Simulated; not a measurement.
The protactinium ion Pa4+, configuration [Rn] 5f1 (the NIST ground configuration). Calculated with a radial shooting solver on a logarithmic mesh with Libxc functionals: scalar-relativistic Kohn-Sham, SCAN, spin-polarised, spherical densities, finite nucleus; open shells are filled with parallel spins first (spin-orbit coupling, left out, can overturn this in heavy ions); meta-GGA in the generalised Kohn-Sham scheme; Fermi nuclear charge, rms radius 5.6995 fm.

Unscreened Slater integrals over Kohn-Sham orbitals (eV). They are taken over the spin-up orbitals.

| integral | value |
|---|---|
| F0(5f,5f) | 17.894 |
| F2(5f,5f) | 8.9684 |
| F4(5f,5f) | 5.8473 |
| F6(5f,5f) | 4.2852 |
| F0(5f,6p) | 15.234 |
| F2(5f,6p) | 7.1758 |
| G2(5f,6p) | 5.0952 |
| G4(5f,6p) | 3.7478 |
| F0(5f,6s) | 16.986 |
| G3(5f,6s) | 5.7550 |
| F0(5f,5d) | 21.113 |
| F2(5f,5d) | 9.8250 |
| F4(5f,5d) | 6.2507 |
| G1(5f,5d) | 11.436 |
| G3(5f,5d) | 7.0413 |
| G5(5f,5d) | 5.0138 |
| F0(6p,6p) | 13.882 |
| F2(6p,6p) | 7.6646 |
| F0(6p,6s) | 14.947 |
| G1(6p,6s) | 9.5323 |
| F0(6p,5d) | 16.783 |
| F2(6p,5d) | 5.7899 |
| G1(6p,5d) | 1.7723 |
| G3(6p,5d) | 1.6916 |
| F0(6s,6s) | 16.456 |
| F0(6s,5d) | 19.308 |
| G2(6s,5d) | 3.4029 |
| F0(5d,5d) | 27.086 |
| F2(5d,5d) | 14.372 |
| F4(5d,5d) | 9.7832 |

Derived for the open shells (J is the average intra-shell exchange parameter used in DFT+U). 5f: F4/F2 = 0.652, F6/F2 = 0.478, J = (286 F2 + 195 F4 + 250 F6)/6435 = 0.7423 eV.

The calculation behind this needed 0.44 s of wall time on one thread (processor not recorded).
